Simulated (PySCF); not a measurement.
Al(H)3(AsH3) (AlAsH₆), SMILES [AlH3].[AsH3] (of its parts, which are bonded in the computed structure), neutral, multiplicity 1.

The structure is a stationary point at PBE0-D3(BJ)/def2-TZVP.

Method: PBE0-D3(BJ)/def2-TZVP run with PySCF.

Frequencies are harmonic and unscaled.

Modes within 1.5 cm⁻¹ of each other (mostly degenerate sets) share a row, with their intensities summed.

Computed normal modes with their intensities:
```json
[
 {"mode": "1", "ν (cm⁻¹)": "113", "IR (km/mol)": "0.0", "Raman (Å⁴/amu)": "0.0", "depolarisation": "–", "moving atoms (share of kinetic energy)": "H 100 %"},
 {"mode": "2–3", "ν (cm⁻¹)": "198", "IR (km/mol)": "1.3", "Raman (Å⁴/amu)": "1.0", "depolarisation": "0.75", "moving atoms (share of kinetic energy)": "H 98 %"},
 {"mode": "4", "ν (cm⁻¹)": "206", "IR (km/mol)": "3.5", "Raman (Å⁴/amu)": "1.3", "depolarisation": "0.09", "moving atoms (share of kinetic energy)": "Al 67 %, As 26 %"},
 {"mode": "5–6", "ν (cm⁻¹)": "469", "IR (km/mol)": "5.5", "Raman (Å⁴/amu)": "4.7", "depolarisation": "0.75", "moving atoms (share of kinetic energy)": "H 91 %"},
 {"mode": "7", "ν (cm⁻¹)": "689", "IR (km/mol)": "686.6", "Raman (Å⁴/amu)": "0.4", "depolarisation": "0.36", "moving atoms (share of kinetic energy)": "H 92 %"},
 {"mode": "8–9", "ν (cm⁻¹)": "756", "IR (km/mol)": "300.3", "Raman (Å⁴/amu)": "25.2", "depolarisation": "0.75", "moving atoms (share of kinetic energy)": "H 96 %"},
 {"mode": "10", "ν (cm⁻¹)": "905", "IR (km/mol)": "23.2", "Raman (Å⁴/amu)": "10.4", "depolarisation": "0.62", "moving atoms (share of kinetic energy)": "H 96 %"},
 {"mode": "11–12", "ν (cm⁻¹)": "1010", "IR (km/mol)": "19.9", "Raman (Å⁴/amu)": "38.6", "depolarisation": "0.75", "moving atoms (share of kinetic energy)": "H 99 %"},
 {"mode": "13–14", "ν (cm⁻¹)": "1877", "IR (km/mol)": "495.3", "Raman (Å⁴/amu)": "155.8", "depolarisation": "0.75", "moving atoms (share of kinetic energy)": "H 95 %"},
 {"mode": "15", "ν (cm⁻¹)": "1882", "IR (km/mol)": "32.9", "Raman (Å⁴/amu)": "336.1", "depolarisation": "0.01", "moving atoms (share of kinetic energy)": "H 100 %"},
 {"mode": "16", "ν (cm⁻¹)": "2281", "IR (km/mol)": "61.2", "Raman (Å⁴/amu)": "356.3", "depolarisation": "0.01", "moving atoms (share of kinetic energy)": "H 99 %"},
 {"mode": "17–18", "ν (cm⁻¹)": "2299", "IR (km/mol)": "75.1", "Raman (Å⁴/amu)": "319.6", "depolarisation": "0.75", "moving atoms (share of kinetic energy)": "H 99 %"}
]
```
